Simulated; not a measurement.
Values are calculated unless marked as measured or tabulated.
Q: The meitnerium ion Mt13+ is in [Hg] 5f14 6p2. Code: a radial shooting solver on a logarithmic mesh with Libxc functionals. Model: scalar-relativistic Kohn-Sham, LDA (Slater exchange, Perdew-Wang correlation), spin-polarised, spherical densities, finite nucleus; Fermi nuclear charge, rms radius of each element as measured or else 0.836 A^(1/3) + 0.57 fm. Open shells are filled with parallel spins first. One electron is removed from 5d, 5f, 6p, 6s in turn, with full relaxation. Which removal costs least, and what does each cost?

A: 6p 257.85 eV; 5f 273.49 eV; 6s 327.54 eV; 5d 458.50 eV. The 6p electron leaves first.

Timing: 5 timed runs behind this took 0.33 to 0.39 s of wall time each (median 0.34 s), on one thread (processor not recorded).
